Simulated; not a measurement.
The gradient vanishes at this geometry of [GaHF]+ (point group C∞v).

```xyz
3

Ga     0.0553     0.0000    -0.0024
H      1.5579     0.0000    -0.0717
F     -1.6131     0.0000     0.0742
```
Charge +1, spin multiplicity 1.

Problem. A frequency calculation with frozen-core MP2/def2-TZVP, restricted as run follows. What does it show?

Solution. Minimum. Modes (cm⁻¹): 488, 488, 829, 2222.
